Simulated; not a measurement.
`NC[SiH](Cl)I` + `CCN` → `CCNCN` + `Cl[SiH2]I`  (substitution at a C–Si bond)

Program: an electronic-structure code. Geometries: PBE0-D4/def2-TZVP. ΔE: electronic, gas phase. CBS: MP2 limit from def2 TZ/QZ plus the TZ coupled-cluster correction, frozen cores. Elements past krypton have def2 core potentials. For I outer-core shells are correlated without core-valence functions, which leaves a few kJ/mol of doubt a bond. One conformer a species, not always the lowest.

`NC[SiH](Cl)I`:

Cartesian coordinates in Å:
```
N -1.288 0.089 -0.846
C -0.220 -0.672 -0.220
Si 0.907 0.510 0.697
Cl 2.218 -0.576 1.847
I 2.134 1.910 -0.863
H -1.957 0.420 -0.164
H -1.791 -0.464 -1.527
H -0.540 -1.471 0.468
H 0.388 -1.150 -0.993
H 0.148 1.404 1.601
```

`CCN`:

Z-matrix (Å, degrees):
```
C
C 1 1.521
H 1 1.094 2 110.9
H 1 1.094 2 111.5 3 120.1
H 1 1.094 2 110.9 3 -119.7
N 2 1.454 1 115.8 3 59.8
H 2 1.095 1 109.6 3 -178.0
H 2 1.095 1 109.6 3 -62.3
H 6 1.013 2 110.3 1 -58.7
H 6 1.013 2 110.3 1 58.7
```

`CCNCN`:

```xyz
15

C     0.042    0.192    1.973
C    -0.994   -0.030    0.877
N    -0.505   -0.588   -0.365
C     0.440    0.227   -1.085
N     0.736   -0.434   -2.336
H     0.806    0.912    1.670
H     0.547   -0.745    2.227
H    -0.430    0.574    2.881
H    -1.487    0.921    0.643
H    -1.780   -0.695    1.251
H    -0.109   -1.511   -0.227
H    -0.017    1.225   -1.188
H     1.402    0.374   -0.564
H    -0.099   -0.485   -2.906
H     1.450    0.062   -2.852
```

`Cl[SiH2]I`:

```xyz
5

Cl    0.138    1.364   -1.460
Si   -0.034   -0.155   -0.103
I     0.270    0.671    2.159
H     1.018   -1.152   -0.382
H    -1.391   -0.727   -0.213
```

```csv
species,CCSD(T)/CBS(def2) energy (Eh)
`NC[SiH](Cl)I`,-1142.15257
`CCN`,-135.01652
`CCNCN`,-229.56883
`Cl[SiH2]I`,-1047.58245
```

Task: Work out ΔE.

Result: ΔE = (-229.56883) + (-1047.58245) − (-1142.15257) − (-135.01652) = 0.01781 Eh = +46.8 kJ/mol.

Largest T1 diagnostic among the species: 0.009.

In def2-TZVPP, CCSD(T) changes the Hartree–Fock value by +8.8 kJ/mol (the triples alone add +1.0 kJ/mol) and MP2 changes it by +13.1 kJ/mol. The D4 term adds +4.5 kJ/mol with B3LYP and +2.5 kJ/mol with PBE0; it sums over pairs of atoms, weighted by their polarisabilities, and B3LYP, whose exchange is more repulsive, gets the larger term.

B3LYP here is the variant with VWN-RPA as its local correlation; programs differ in this.

Wall times of runs on species here (5 to 15 atoms): PBE0-D4/def2-TZVPP single point (4 runs), 1.2 to 3.8 s each; PBE0-D4/def2-TZVP relaxation (4 runs), 7.5 to 35 s each; PBE0-D4/def2-TZVP vibrational analysis (3 runs), 22 s to 2.8 min each; CCSD(T)/def2-TZVPP single point (4 runs), 8.5 s to 14 min each. They ran on 2 to 4 threads of Arm Neoverse V2 (where recorded). Some hosts were shared with other jobs. The program was a development build.
